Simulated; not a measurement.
Program: an electronic-structure code. Geometries: PBE0-D4/def2-TZVP. ΔE: electronic, gas phase. CCSD(T)/CBS adds triple-zeta CCSD(T) − MP2 to the extrapolated MP2 energy (def2 sets, frozen cores). DFT in def2-TZVPP. Elements past krypton have def2 core potentials. For Ge, Sn outer-core shells are correlated without core-valence functions, which leaves a few kJ/mol of doubt a bond. Scalar relativity is left out up to krypton. One conformer a species, not always the lowest.

Consider the substitution at a C–Sn bond: `C#[C][SnH2][Cl]` + `[OH][GeH2][SiH3]` → `C#C[O][GeH2][SiH3]` + `[Cl][SnH3]`.

`C#[C][SnH2][Cl]`:

```xyz
7

C    -0.348    0.545   -2.061
C    -0.193    0.281   -0.895
Sn    0.053   -0.155    1.114
Cl    1.666   -1.827    1.234
H    -0.480    0.774   -3.094
H     0.677    1.188    1.941
H    -1.374   -0.804    1.761
```

`[OH][GeH2][SiH3]`:

Cartesian coordinates in Å:
```
O 0.935 1.822 0.597
Ge -0.529 0.858 0.227
Si 0.100 -1.300 -0.582
H 1.446 1.450 1.319
H -1.398 0.749 1.501
H -1.261 1.703 -0.826
H -1.112 -2.124 -0.840
H 0.936 -1.985 0.441
H 0.883 -1.173 -1.838
```

`C#C[O][GeH2][SiH3]`:

Cartesian coordinates in Å:
```
C -0.327 -1.952 -1.537
C 0.481 -1.067 -1.424
O 1.337 -0.120 -1.295
Ge 1.070 1.072 0.084
Si -0.936 0.426 1.200
H -1.018 -2.747 -1.670
H 2.358 0.960 0.917
H 1.028 2.437 -0.622
H -2.086 0.495 0.268
H -0.785 -0.926 1.786
H -1.122 1.421 2.292
```

`[Cl][SnH3]`:

```xyz
5

Cl    2.007   -0.368    0.676
Sn   -0.172    0.032   -0.058
H    -0.118    1.498   -0.916
H    -1.130    0.128    1.343
H    -0.586   -1.290   -1.045
```

```tsv
level	ΔE (eV)
RPA@PBE/def2-TZVPP	0.97
HF/def2-QZVPP	0.90
```

Question: What does CCSD(T)/CBS give? (An estimate is asked.)

Answer: Computed: +1.01 eV. The listed levels differ from it by -0.04, -0.11 eV.

Largest T1 diagnostic among the species: 0.013.

From PBE to PBE0 (25 % exact exchange), in def2-TZVPP and without D4, ΔE moves by +0.04 eV. At CCSD(T), def2-SVP lies −0.28 eV from the extrapolated value and def2-TZVPP −0.03 eV. The D4 term adds −0.04 eV with B3LYP and −0.02 eV with PBE0; it sums over pairs of atoms, weighted by their polarisabilities, and B3LYP, whose exchange is more repulsive, gets the larger term.

B3LYP here is the variant with VWN-RPA as its local correlation; programs differ in this.

CCSD(T)/CBS has its own doubt, a few kJ/mol and more with outer-core shells, so smaller differences from it don't rank the levels.

Wall times of runs on species here (5 to 11 atoms): PBE0-D4/def2-TZVPP single point (4 runs), 1.1 to 8.5 s each on 2 to 4 threads; CCSD(T)/def2-SVP single point (4 runs), 0.65 to 13 s each on 2 to 4 threads; CCSD(T)/def2-QZVPP single point, 13 s on one NVIDIA H100 GPU, with 2 threads; CCSD(T)/def2-TZVPP single point (4 runs), 5.5 s to 5.3 min each on 2 to 4 threads, plus one NVIDIA H100 GPU for one of the runs; PBE0-D4/def2-TZVP relaxation (4 runs), 5.5 to 58 s each on 2 to 4 threads; PBE0-D4/def2-TZVP vibrational analysis (3 runs), 15 s to 4 min each on 2 to 4 threads. The processor was Arm Neoverse V1 (where recorded). Some hosts and some GPUs were shared, and the program was a development build.
